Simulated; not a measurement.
A made-up structure of CH3F2Si (charge +1), closed shell:

```
7
angstrom
C 0.3687 -0.8339 0.2376
Si -0.3222 0.7673 -0.2029
F 1.3957 -0.9946 1.0990
F -0.1007 -1.9926 -0.2719
H -0.2008 0.9414 -1.6069
H 0.3581 1.8024 0.4915
H -1.7049 0.7695 0.1201
```

It is relaxed with PBE-D4/def2-SVP and then PBE0-D4/def2-TZVP. Atoms count as bonded within 1.22 times the sum of their covalent radii (H–H: 0.88 Å). The end point is not checked to be a true minimum.

(1) Does its bonding change? (A judgement: the text doesn't fix the answer.)

Results:

(1) Computed: No: no bond forms or breaks.

Where it ends: The first stage lowers the energy by 0.89 eV in 8 steps. It ends as CH₃F₂Si ([F][C]([F])[SiH3]), total charge +1:
```xyz
7
angstrom
C 0.3793 -0.8599 0.2444
Si -0.3772 0.9034 -0.2356
F 1.3343 -1.0327 1.0308
F -0.0612 -1.9322 -0.2235
H -0.1369 0.8670 -1.6928
H 0.4328 1.8336 0.5649
H -1.7772 0.6804 0.1783
```

Labels in which every atom is bracketed show which atoms are joined, not bond orders.

For scale, one of the runs: PBE0-D4/def2-TZVP relaxation, 148 basis functions, launched by `dft run in.yaml --threads 2 --pin off --events-out ev --progress --plain --max-ram 4352MiB`. The run took about 29 s on 2 CPU threads of an Intel Xeon Platinum 8259CL (shared host).
